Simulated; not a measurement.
Species: Bk7+. Configuration: [Rn] 5f4. Calculated with a radial shooting solver on a logarithmic mesh with Libxc functionals: scalar-relativistic Kohn-Sham, PBE, spin-unpolarised, spherical densities, finite nucleus; Fermi nuclear charge, rms radius 5.82 fm (estimated from 0.836 A^(1/3) + 0.57 fm).

Unscreened Slater integrals over Kohn-Sham orbitals (cm^-1). Empty in this configuration: 6d.

integral    value
F0(5f,5f)  196000
F2(5f,5f)  100360
F4(5f,5f)   66631
F6(5f,5f)   49334
F0(5f,6p)  153860
F2(5f,6p)   68207
G2(5f,6p)   39189
G4(5f,6p)   30448
F0(5f,6s)  172310
G3(5f,6s)   50881
F0(5f,5d)  219320
F2(5f,5d)  109050
F4(5f,5d)   71842
G1(5f,5d)  132720
G3(5f,5d)   82862
G5(5f,5d)   59488
F0(5f,6d)  128900
F2(5f,6d)   47283
F4(5f,6d)   25940
G1(5f,6d)   20638
G3(5f,6d)   18060
G5(5f,6d)   14477
F0(6p,6p)  135400
F2(6p,6p)   74877
F0(6p,6s)  145240
G1(6p,6s)   91895
F0(6p,5d)  162690
F2(6p,5d)   57855
G1(6p,5d)   16759
G3(6p,5d)   16462
F0(6p,6d)  118560
F2(6p,6d)   61533
G1(6p,6d)   70209
G3(6p,6d)   45074
F0(6s,6s)  159030
F0(6s,5d)  185420
G2(6s,5d)   32255
F0(6s,6d)  124030
G2(6s,6d)   38912
F0(5d,5d)  254470
F2(5d,5d)  135030
F4(5d,5d)   92370
F0(5d,6d)  134130
F2(5d,6d)   37687
F4(5d,6d)   17833
G0(5d,6d)  7313.5
G2(5d,6d)  9734.0
G4(5d,6d)  8499.8
F0(6d,6d)  107910
F2(6d,6d)   59315
F4(6d,6d)   40859

Derived for the open shells (J is the average intra-shell exchange parameter used in DFT+U). 5f: F4/F2 = 0.664, F6/F2 = 0.492, J = (286 F2 + 195 F4 + 250 F6)/6435 = 8396 cm^-1.

The calculation behind this took 0.23 s of wall time on one thread (processor not recorded).
